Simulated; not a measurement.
Reactions of C3H5BO (`C#CBCO`).

Isolated molecules relaxed with PBE0-D4/def2-TZVP; ΔE leaves out vibrations. CCSD(T)/CBS is the MP2 limit (def2-TZVPP, def2-QZVPP) plus CCSD(T) − MP2 in def2-TZVPP, frozen cores. This one scheme is used for every species. Double bonds are as drawn, so ΔE can hold a change between cis and trans. DFT in def2-TZVPP. B3LYP here is the variant with VWN-RPA as its local correlation; programs differ in this. For Se outer-core shells are correlated without core-valence functions, which leaves a few kJ/mol of doubt a bond. Scalar relativity is left out up to krypton. Each species was taken in one conformer, which may not be the lowest. Close contacts that the SMILES don't draw, and that count in the energies: O···B 1.68 Å in `BCO`; Se···B 2.28 Å in `C#CB[SiH2][SeH]`.

| reaction | B3LYP-D4 (eV) | ωB97M-V (eV) | ωB97X-V (eV) | HF/CBS(def2) (eV) | CCSD(T)/CBS(def2) (eV) |
| --- | --- | --- | --- | --- | --- |
| `C#CBCO` + `C/C=C\F` → `OCBF` + `C#C/C=C/C` | -1.60 | -1.57 | -1.56 | -1.66 | -1.64 |
| `C#CBCO` + `C[N](C)[ZnH]` → `C#C[BH][ZnH]` + `CN(C)CO` | 0.59 | 0.56 | 0.56 | 0.53 | 0.60 |
| `C#CBCO` + CH₃SH → `CSCO` + `BC#C` | 0.32 | 0.34 | 0.32 | 0.32 | 0.32 |
| `C#CBCO` + `OCF` → `C#COCF` + `BCO` | 1.77 | 1.70 | 1.67 | 1.93 | 1.80 |
| `C#CBCO` + `CC[SiH2][SeH]` → `C#CB[SiH2][SeH]` + `CCCO` | 0.48 | 0.48 | 0.48 | 0.89 | 0.42 |
| `C#CBCO` + `C=NO` → `C#CBN=C` + `OCO` | -2.33 | -2.29 | -2.24 | -2.50 | -2.33 |
| `C#CBCO` + `[SiH3][SiH]1CS1` → `OCB[SiH3]` + `C#C[SiH]1CS1` | 0.56 | 0.52 | 0.52 | 0.44 | 0.51 |

Largest T1 diagnostic: 0.016, for `C#CBN=C`.

Wall-clock times of runs on species here (6 to 14 atoms): PBE0-D4/def2-TZVPP single point (22 runs), 0.35 to 16 s each; B97M-V/def2-TZVPP single point (18 runs), 0.9 to 46 s each; MP2/def2-QZVPP single point (16 runs), 4.3 s to 19 min each; PBE0-D4/def2-TZVP vibrational analysis (17 runs), 7.5 s to 11 min each. They ran on 2 to 4 threads of various AMD EPYC, Arm Neoverse and Intel Xeon processors (where recorded). Some hosts were shared with other jobs. The program was a development build.
